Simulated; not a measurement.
Reaction (redistribution): `C[BH][GaH2]` + `[F][Ga]([SH])[Cl]` → `Cl[BH][GaH2]` + `[CH3][Ga]([F])[SH]`

Computed with an electronic-structure code on PBE0-D4/def2-TZVP structures; ΔE is electronic, products minus reactants. CBS: MP2 limit from def2 TZ/QZ plus the TZ coupled-cluster correction, frozen cores. DFT in def2-TZVPP. For Ga outer-core shells are correlated without core-valence functions, which leaves a few kJ/mol of doubt a bond. Scalar relativity is left out up to krypton. One conformer a species, not always the lowest.

```
             species  r2SCAN0-D4 energy (Eh)
       `C[BH][GaH2]`             -1991.30780
 `[F][Ga]([SH])[Cl]`             -2883.75210
      `Cl[BH][GaH2]`             -2411.62963
`[CH3][Ga]([F])[SH]`             -2463.42167
```

Task: Work out ΔE.

Result: ΔE = (-2411.62963) + (-2463.42167) − (-1991.30780) − (-2883.75210) = 0.00860 Eh = +5.4 kcal/mol. CCSD(T)/CBS gives +3.1 kcal/mol.

Largest T1 diagnostic among the species: 0.014.

In def2-TZVPP, CCSD(T) changes the Hartree–Fock value by −4.7 kcal/mol (the triples alone add −0.7 kcal/mol) and MP2 changes it by −5.1 kcal/mol. At CCSD(T), def2-SVP lies +1.9 kcal/mol from the extrapolated value and def2-TZVPP +0.6 kcal/mol.

Wall times of runs on species here (5 to 9 atoms): PBE0-D4/def2-TZVPP single point (4 runs), 2.2 to 4.1 s each; PBE0-D4/def2-TZVP vibrational analysis (4 runs), 61 s to 2.7 min each. They ran on 2 to 4 threads of AMD EPYC 7R13 or Arm Neoverse V1 (where recorded). Some hosts were shared with other jobs. The program was a development build.
